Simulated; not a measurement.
Coherent X-ray form factor from a spherical all-electron density. All-electron calculation, non-relativistic Kohn-Sham, LB94 model potential, spin-polarised, spherical densities, point nucleus. Program: a radial shooting solver on a logarithmic mesh with Libxc functionals.

sin(theta)/lambda (1/angstrom),f0 (electrons)
0.05,68.817
0.1,68.273
0.15,67.386
0.2,66.183
0.25,64.701
0.3,62.981
0.4,59.019
0.5,54.668
0.6,50.256
0.8,42.106
1,35.375
1.25,28.749
1.5,23.608
2,16.904

The species is in the configuration that NIST lists as its ground one. Which atom or ion scatters so?

Answer. The neptunium ion Np24+, [Xe] 4f14 5d1. Extrapolating in s^2 from the first two rows gives f0(0) = 69.0, near the electron count 69; among species with that count, the fall with angle is slower the higher Z, and the table is that of Z = 93.

The calculation behind this took 0.44 s (wall time) on one thread (processor not recorded).
